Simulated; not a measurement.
Reactions of CH$_{7}$AlOSSi (`C[SiH](S)[AlH][OH]`).

Computed with an electronic-structure code on PBE0-D4/def2-TZVP structures; ΔE is electronic, products minus reactants. CBS: MP2 limit from def2 TZ/QZ plus the TZ coupled-cluster correction, frozen cores. This one scheme is used for every species. Functionals use def2-TZVPP. Each species was taken in one conformer, which may not be the lowest. Close contacts that the SMILES don't draw, and that count in the energies: Al···S 2.63 Å in `C[SiH](S)[AlH][OH]`.

```json
{"reaction": "`C[SiH](S)[AlH][OH]` + CH₃SH → `CS[SiH](C)S` + `[OH][AlH2]`", "ωB97X-V (kcal/mol)": "-17.8", "PBE0-D4 (kcal/mol)": "-15.2", "PBE-D4 (kcal/mol)": "-13.9", "CCSD(T)/CBS(def2) (kcal/mol)": "-18.0"}
{"reaction": "`C[SiH](S)[AlH][OH]` + HCl → `C[SiH](S)Cl` + `[OH][AlH2]`", "ωB97X-V (kcal/mol)": "-26.9", "PBE0-D4 (kcal/mol)": "-22.8", "PBE-D4 (kcal/mol)": "-21.0", "CCSD(T)/CBS(def2) (kcal/mol)": "-26.2"}
{"reaction": "`C[SiH](S)[AlH][OH]` + `[AlH2][SiH2]Cl` → `[OH][AlH][AlH2]` + `C[SiH](S)[SiH2]Cl`", "ωB97X-V (kcal/mol)": "-3.1", "PBE0-D4 (kcal/mol)": "-1.7", "PBE-D4 (kcal/mol)": "-0.9", "CCSD(T)/CBS(def2) (kcal/mol)": "-2.8"}
{"reaction": "`C[SiH](S)[AlH][OH]` + NH₃ → `C[SiH](N)S` + `[OH][AlH2]`", "ωB97X-V (kcal/mol)": "-15.1", "PBE0-D4 (kcal/mol)": "-10.4", "PBE-D4 (kcal/mol)": "-8.2", "CCSD(T)/CBS(def2) (kcal/mol)": "-14.5"}
{"reaction": "`C[SiH](S)[AlH][OH]` + H₂S → `C[SiH](S)S` + `[OH][AlH2]`", "ωB97X-V (kcal/mol)": "-17.4", "PBE0-D4 (kcal/mol)": "-14.5", "PBE-D4 (kcal/mol)": "-13.0", "CCSD(T)/CBS(def2) (kcal/mol)": "-17.2"}
{"reaction": "`C[SiH](S)[AlH][OH]` + `CF` → `C[SiH](S)CF` + `[OH][AlH2]`", "ωB97X-V (kcal/mol)": "1.3", "PBE0-D4 (kcal/mol)": "5.5", "PBE-D4 (kcal/mol)": "6.2", "CCSD(T)/CBS(def2) (kcal/mol)": "2.3"}
{"reaction": "`C[SiH](S)[AlH][OH]` + CH₃OH → `C[SiH](S)CO` + `[OH][AlH2]`", "ωB97X-V (kcal/mol)": "-0.1", "PBE0-D4 (kcal/mol)": "3.5", "PBE-D4 (kcal/mol)": "4.0", "CCSD(T)/CBS(def2) (kcal/mol)": "0.8"}
```

Largest T1 diagnostic: 0.013, for `[OH][AlH][AlH2]`.

Wall-clock times of runs on species here (2 to 13 atoms): PBE-D4/def2-TZVPP single point (17 runs), 0.2 to 4.8 s each; PBE0-D4/def2-TZVPP single point (17 runs), 0.2 to 7 s each; wB97X-V/def2-TZVPP single point (17 runs), 0.45 to 16 s each; PBE0-D4/def2-TZVP relaxation (17 runs), 0.6 to 58 s each; CCSD(T)/def2-TZVPP single point (17 runs), 0.25 s to 8.5 min each; PBE0-D4/def2-TZVP vibrational analysis (13 runs), 1.5 s to 4 min each. They ran on 2 to 4 threads of various AMD EPYC, Arm Neoverse and Intel Xeon processors (where recorded). Some hosts were shared, so the times are rough. The program was a development build.
